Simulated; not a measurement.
Reactions of C$_{2}$H$_{5}$NSeSi, SMILES `C[SiH2][Se]C#N`.

Computed with an electronic-structure code on PBE0-D4/def2-TZVP structures; ΔE is electronic, products minus reactants. CCSD(T)/CBS adds triple-zeta CCSD(T) − MP2 to the extrapolated MP2 energy (def2 sets, frozen cores). This one scheme is used for every species. For Se outer-core shells are correlated without core-valence functions, which leaves a few kJ/mol of doubt a bond. Scalar relativity is left out up to krypton. Each species was taken in one conformer, which may not be the lowest.

Order these by ΔE at CCSD(T)/CBS, lowest first. (Best estimate.)
A. `C[SiH2][Se]C#N` + `[CH3][AlH][OH]` → `C[SiH2][AlH][OH]` + `C[Se]C#N`
B. `C[SiH2][Se]C#N` + `CNCF` → `C[SiH2]NCF` + `C[Se]C#N`
C. `C[SiH2][Se]C#N` + `CC[SiH2]C` → `CC[Se][SiH2]C` + `C[SiH2]C#N`
D. `C[SiH2][Se]C#N` + `C[SiH2]C` → `C[SiH2][Se]C` + `C[SiH2]C#N`
E. `C[SiH2][Se]C#N` + ethylene → `C=C[Se][SiH2]C` + `C#N`
F. `C[SiH2][Se]C#N` + CH₄ → `C[SiH2][Se]C` + `C#N`

C (-40.2 kJ/mol), D (-25.4 kJ/mol), B (-6.4 kJ/mol), E (+12.1 kJ/mol), F (+27.4 kJ/mol), A (+114.9 kJ/mol).

Largest T1 diagnostic: 0.014, for `C#N`.

Wall times of runs on species here: PBE0-D4/def2-TZVP vibrational analysis (11 runs), 1.7 s to 2.4 min each. They ran on 2 to 4 threads of various AMD EPYC, Arm Neoverse and Intel Xeon processors (where recorded). Some shared hosts; development build.
